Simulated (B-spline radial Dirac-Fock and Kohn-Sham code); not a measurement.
**Scattering functions of Es⁸⁶⁺**

System: Es⁸⁶⁺, configuration [Ne] 3s2 3p1.

Input file task.json (cfg lists n, l and occupation; rrms is the nuclear radius in fm):

```json
{"items": [{
  "Z": 99,
  "q": 86,
  "cfg": [[1, 0, 2], [2, 0, 2], [2, 1, 6], [3, 0, 2], [3, 1, 1]],
  "A": 252,
  "rrms": 5.8505,
  "do": ["scatter"],
  "s": [0.0, 0.05, 0.1, 0.15, 0.2, 0.25, 0.3, 0.35, 0.4, 0.45, 0.5, 0.6, 0.7, 0.8, 0.9, 1.0, 1.1, 1.2, 1.4, 1.6, 1.8, 2.0, 2.5, 3.0, 3.5, 4.0, 5.0, 6.0],
  "pz": [0, 0.1, 0.2, 0.3, 0.4, 0.5, 0.6, 0.8, 1.0, 1.2, 1.4, 1.6, 1.8, 2.0, 2.5, 3.0, 4.0, 5.0, 7.0, 10.0, 15.0, 20.0, 30.0, 40.0, 60.0, 100.0],
  "hv_scatter": [1000, 5000, 10000, 20000, 30000, 100000, 200000, 1000000]
}]}
```

Launch: `python xray_run.py task.json out`

Method: configuration-average Dirac-Fock orbitals. Computed with a radial B-spline solver. f₀ is the Fourier transform of the spherical electron density, S the Waller-Hartree incoherent function, and s = sin θ/λ. The electron scattering factor follows from the Mott-Bethe formula f_e = 0.023934 Å⁻¹·(Z − f₀)/s².

```
s (Å⁻¹)      f₀      S  f_e (Å)
      0  13.000  0.000        –
   0.05  12.999  0.002  823.343
    0.1  12.994  0.008  205.846
   0.15  12.987  0.018   91.494
    0.2  12.978  0.032   51.471
   0.25  12.965  0.051   32.947
    0.3  12.950  0.073   22.884
   0.35  12.932  0.099   16.816
    0.4  12.911  0.129   12.878
   0.45  12.888  0.162   10.178
    0.5  12.862  0.199    8.247
    0.6  12.802  0.284    5.731
    0.7  12.732  0.383    4.214
    0.8  12.652  0.494    3.229
    0.9  12.563  0.616    2.554
      1  12.464  0.749    2.071
    1.1  12.358  0.891    1.714
    1.2  12.243  1.041    1.442
    1.4  11.993  1.361    1.062
    1.6  11.718  1.699    0.816
    1.8  11.422  2.045    0.647
      2  11.111  2.394    0.526
    2.5  10.298  3.233    0.340
      3   9.481  3.988    0.238
    3.5   8.707  4.646    0.176
      4   8.001  5.226    0.136
      5   6.817  6.234    0.088
      6   5.879  7.122    0.062
```

f₀ starts at the number of electrons, 13, and has fallen to half at s ≈ 5.34 Å⁻¹. The sum of ⟨r²⟩ over the electrons is 0.07596 bohr². For an ion f_e diverges as s goes to zero, because of the net charge.
